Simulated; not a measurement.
Reactions of `C[N](C)[Zn][O][SiH3]`.

Program: an electronic-structure code. Geometries: PBE0-D4/def2-TZVP. ΔE: electronic, gas phase. CBS: MP2 limit from def2 TZ/QZ plus the TZ coupled-cluster correction, frozen cores. This one scheme is used for every species, atoms too. Functionals use def2-TZVPP. Open shells (•) are unrestricted, without spin–orbit coupling. Spin–orbit coupling would lower the free atoms: a little for C, O, Si. Elements past krypton have def2 core potentials. Bonds to Br, Cd, Zn are less sure, by a few kJ/mol each and by 10 to 20 or more in all where they break to atoms, as the def2 sets lack core-valence functions. Scalar relativity is left out up to krypton. Each species was taken in one conformer, which may not be the lowest.

```csv
reaction,r2SCAN-D4 (eV),CCSD/CBS(def2) (eV)
`C[N](C)[Zn][O][SiH3]` + CH₃OH → `C[O][Zn][O][SiH3]` + dimethylamine,-0.23,-0.25
`C[N](C)[Zn][O][SiH3]` + `CN(C)[Si]O` → `[OH][Zn][O][SiH3]` + `CN(C)[Si]N(C)C`,0.16,0.13
`C[N](C)[Zn][O][SiH3]` + NH₃ → `[NH2][Zn][O][SiH3]` + dimethylamine,-0.11,-0.13
`C[N](C)[Zn][O][SiH3]` + `C[S][Cd][NH2]` → `[NH2][Zn][O][SiH3]` + `C[S][Cd][N](C)C`,-0.01,0.01
`C[N](C)[Zn][O][SiH3]` + H₂O → `[OH][Zn][O][SiH3]` + dimethylamine,-0.32,-0.34
`C[N](C)[Zn][O][SiH3]` + `Cl[SiH2]Br` → `C[N](C)[Zn][Cl]` + `[SiH3]O[SiH2]Br`,-0.97,-1.05
`C[N](C)[Zn][O][SiH3]` + CH₄ → `[CH3][Zn][N](C)C` + silanol,0.80,0.86
`C[N](C)[Zn][O][SiH3]` → 2 C• + 9 H• + N• + O• + Si• + Zn (atom),53.26,52.57
`C[N](C)[Zn][O][SiH3]` + H₂ → `C[N](C)[ZnH]` + silanol,0.36,0.42
`C[N](C)[Zn][O][SiH3]` + `C[SiH2][SiH2]O` → `[CH3][Zn][N](C)C` + `O[SiH2][SiH2]O[SiH3]`,-0.30,-0.26
```

Give the CCSD(T)/CBS values in the same order. (An estimate is asked.)

The calculation gave: -0.23, 0.11, -0.11, 0.00, -0.31, -1.01, 0.84, 53.29, 0.45, -0.27 eV.

Largest T1 diagnostic: 0.017, for Zn (atom).

Wall times of runs on species here (2 to 19 atoms): PBE0-D4/def2-TZVPP single point (22 runs), 0.05 to 15 s each on 2 to 8 threads, plus one NVIDIA H100 GPU for 4 of the runs; PBE0-D4/def2-TZVP vibrational analysis (21 runs), 0.15 s to 4 min each on 2 to 8 threads, plus one NVIDIA H100 GPU for 5 of the runs. They ran on various AMD EPYC, Arm Neoverse and Intel Xeon processors (where recorded). Some hosts and some GPUs were shared, and the program was a development build.
